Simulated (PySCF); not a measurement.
Q: Give a PBE0-D3(BJ)/def2-SVP geometry of `B[C@@H]1CC21CC2`.

A: 
```xyz
15
C5H9B angstrom
B      2.0023   -0.0659    0.9356
C      1.2268    0.2178   -0.3536
C      0.3613    1.5072   -0.4006
C     -0.2798    0.2073   -0.2940
C     -1.3434   -0.5453   -0.9891
C     -1.3213   -0.4432    0.5264
H      3.0683   -0.6393    0.9296
H      1.5269    0.2912    1.9918
H      1.6441   -0.0746   -1.3233
H      0.3910    2.1600    0.4766
H      0.3418    2.0240   -1.3647
H     -2.1068    0.0202   -1.5325
H     -1.0880   -1.5115   -1.4348
H     -1.0603   -1.3419    1.0925
H     -2.0684    0.1954    1.0077
```

Any rigid rotation of these coordinates is as good. Atoms count from 1 in this order. The 3-membered ring C2–C3–C4 has internal angles of 56.7° to 63.3°. The 3-membered ring C4–C5–C6 has internal angles of 59.0° to 61.9°. The 6 C–C bonds span 1.453 Å (C3–C4, drawn single) to 1.554 Å (C2–C3, drawn single), a spread of 0.101 Å. B1 (three-coordinate boron) is planar (angles 122.0°, 119.3° and 118.7°, sum 360.0°, 0.00 Å off the plane of its three neighbours).

Bonds between heavy atoms (Å): B1–C2 1.531, C2–C3 1.554, C3–C4 1.453, C4–C5 1.477, C5–C6 1.519, C2–C4 1.508, C4–C6 1.477.

Level of theory: PySCF, PBE0-D3(BJ)/def2-SVP geometry optimisation, gas phase.

Point group: C1 (no symmetry element, even within 0.4 Å). No frequency check. One conformer, not necessarily the lowest (H–B1–C2–C3 -148° and 32°).

The PBE0-D3(BJ)/def2-SVP geometry optimisation behind this (15 atoms in its input) took 34 s (wall time) on one thread (processor not recorded).
